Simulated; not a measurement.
The numbers below are computed, except where a source is named.
The germanium ion Ge3+, configuration [Ne] 3s2 3p5 3d10 4s1 4f1 (not the ground configuration).

Level of theory: scalar-relativistic Kohn-Sham, BLYP, spin-polarised, spherical densities, finite nucleus; open shells are filled with parallel spins first; Fermi nuclear charge, rms radius 4.0742 fm (a radial shooting solver on a logarithmic mesh with Libxc functionals).

Energy parts (eV):
total: -56917.751
kinetic: 57954.422
electron-nucleus: -135694.829
Hartree: 22947.894
exchange-correlation: -2125.238

Orbitals (lengths in bohr, moments of r in powers of bohr; <r^-3> diverges for s and p1/2):
orbital  occ.  eigenvalue (eV)      <r>   <r^-3>
1s up       1        -11024.92  0.04700        -
1s down     1        -11024.12  0.04699        -
2s up       1        -1428.547   0.2100        -
2s down     1        -1427.994   0.2100        -
2p up       3        -1256.360   0.1836    997.2
2p down     3        -1255.539   0.1836    996.7
3s up       1        -222.3683   0.6185        -
3s down     1        -220.4540   0.6191        -
3p up       3        -169.3278   0.6373    138.5
3p down     2        -167.4427   0.6381    138.2
3d up       5         -81.9353   0.6896    15.35
3d down     5         -80.2554   0.6905    15.35
4s up       1         -49.6826    1.725        -
4s down     0         -48.2098    1.733        -
4p up       0         -37.9523    1.958    15.72
4p down     0         -36.5800    1.970    15.48
5s up       0         -20.0699    3.729        -
4f up       1         -11.9546    4.107  0.03782

The highest occupied level is 4f up at -11.955 eV. The configuration is held as typed, so some empty levels lie below it. The density falls to 0.001 e/bohr^3 at r = 4.44 bohr.

The calculation behind this needed 0.28 s of wall time on one thread (processor not recorded).
